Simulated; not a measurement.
Numerical settings for the einsteinium ion Es+, [Rn] 5f11 7s1. Method: scalar-relativistic Kohn-Sham, PBEsol, spin-polarised, spherical densities, finite nucleus; open shells are filled with parallel spins first (spin-orbit coupling, left out, can overturn this in heavy ions); Fermi nuclear charge, rms radius 5.85 fm (estimated from 0.836 A^(1/3) + 0.57 fm); computed with a radial shooting solver on a logarithmic mesh with Libxc functionals. The defaults (mesh step 0.008 in ln r, mesh end at 40 bohr or more with all orbitals vanishing there, Anderson mixing 0.5 over 9 steps, residual threshold near 1e-9 with the energy settled to 1e-9 hartree or 1e-11 of itself, here a cap of 76 iterations) give E = -33786.482 hartree and 7s at -9.870 eV in 16 iterations. Run on one thread of a shared host, so times are rough (Arm Neoverse V1): 0.38 s of CPU time, 0.38 s wall, 16 iterations on 2398 mesh points. Changes against that run (0 stands for a change within the tolerance of the run):

setting,iterations,converged,E (mhartree),e(7s) (meV),CPU (s)
mesh step in ln r 0.03,16,yes,+0.0336,0,0.12
mesh step in ln r 0.005,16,yes,0,0,0.6
mesh step in ln r 0.012,16,yes,0,0,0.26
mesh end (bohr) 20,16,yes,0,0,0.37
mesh end (bohr) 5,15,yes,+93.7,+2.99e+03,0.34
residual threshold 1e-05,11,yes,0,+0.102,0.3
residual threshold 0.1,11,yes,0,+0.102,0.3
mixing 0.05,28,yes,0,0,0.65
"linear mixing, mixing 0.8",76,no,+5.23e+04,-3.95e+03,3.2
"linear mixing, mixing 1",76,no,+1.9e+06,+8.2e+03,5.5
mixing history 3,19,yes,0,0,0.43
iteration cap 3,3,no,-691,-907,0.11

Settings that end as converged yet miss the energy by more than 1 mhartree: mesh end (bohr) 5 (+0.0937 hartree). A mesh that ends early acts as a hard wall.
